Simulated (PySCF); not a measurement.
Compounds:

A. `InChI=1S/C7H11ClO/c8-7(9)6-4-2-1-3-5-6/h6H,1-5H2`
B. SMILES O=C1OCOC=C1[SiH2]F
C. SMILES CO[C@H](C)C(Cl)Cl
D. `C=C(F)C1=CC(F)(F)C(=O)O1`

Spectrum 1. ¹H NMR (300 MHz, computed): δ 6.20 (d, 1H), 3.53 (s, 3H), 3.48 (m, 1H), 1.47 (d, 3H). ¹³C{¹H} NMR (computed): δ 86.7 (CH), 84.7 (CH), 58.9 (CH3), 15.9 (CH3).

Spectrum 2. ¹H NMR (300 MHz, computed): δ 7.36 (m, 1H), 5.93 (s, 2H), 5.46 (m, 2H). ¹³C{¹H} NMR (computed): δ 172.5 (CH), 166.1 (C), 107.8 (C), 93.4 (CH2).

Spectrum 3. ¹H NMR (300 MHz, computed): δ 6.13 (m, 1H), 5.78 (m, 1H), 5.78 (m, 1H). ¹³C{¹H} NMR (computed): δ 168.4 (C), 163.4 (C), 161.4 (C), 120.2 (C), 109.3 (CH), 109.1 (CH2).

Spectrum 4. ¹H NMR (300 MHz, computed): δ 2.89 (m, 1H), 2.43 (m, 2H), 1.78 (m, 1H), 1.56 (m, 2H), 1.56 (m, 2H), 1.43 (m, 2H), 1.14 (m, 1H). ¹³C{¹H} NMR (computed): δ 187.9 (C), 53.7 (CH), 32.8 (CH2), 30.2 (CH2), 26.0 (CH2).

- coordinates at the GFN2-xTB level
- shieldings: GIAO PBE0/pcSseg-1
- program: PySCF 2.14.0 with density-fitted response routines
- single conformer, no solvent, non-relativistic Hamiltonian, averaged over atoms made equivalent by symmetry, fast rotation or ring inversion

Referencing at the same level of theory: ¹H (31.72 ppm) and ¹³C (186.93 ppm) against TMS. Splittings of carbon signals by F and P are missing where no couplings were computed. Where no couplings were computed, multiplicities follow the n + 1 count of equivalent neighbours, and m marks all less simple cases (inequivalent or close neighbours, rings, F or P nearby). Shifts are as computed. Against solution values, carbons near 30 ppm lie about +3 ppm off and those near 130 ppm about +5 ppm; carbons on Cl a further +6 ppm. Of 1211 compounds with measured shifts, 218 miss one by over three times the rms of a fit or turn the order of signals round; such compounds aren't used in these exercises. Carbons bonded to Cl come out too deshielded.

Q: Match each spectrum to its structure.

A: 1–C, 2–B, 3–D, 4–A.

- Spectrum 1 (C): 4 ¹³C signals; δC 86.7 is an sp3 CH bonded to O; δC 84.7 is an sp3 CH bonded to 2 Cl.
- Spectrum 2 (B): 4 ¹³C signals; δC 172.5 is an alkene carbon bearing oxygen; δC 166.1 is an ester carbonyl carbon.
- Spectrum 3 (D): 6 ¹³C signals; δC 168.4 is an ester carbonyl carbon; δC 163.4 is a fully substituted alkene carbon.
- Spectrum 4 (A): 5 ¹³C signals; δC 53.7 is an sp3 CH α to a carbonyl; δC 32.8 is an sp3 CH2 in a ring.

Cost: 4 timed runs behind this (PBE0/pcSseg-1 NMR shielding; inputs of 14 to 20 atoms) took 36 s to 2.8 min of wall time each, on one thread of Arm Neoverse N1 (where recorded). Some hosts were shared with other jobs.
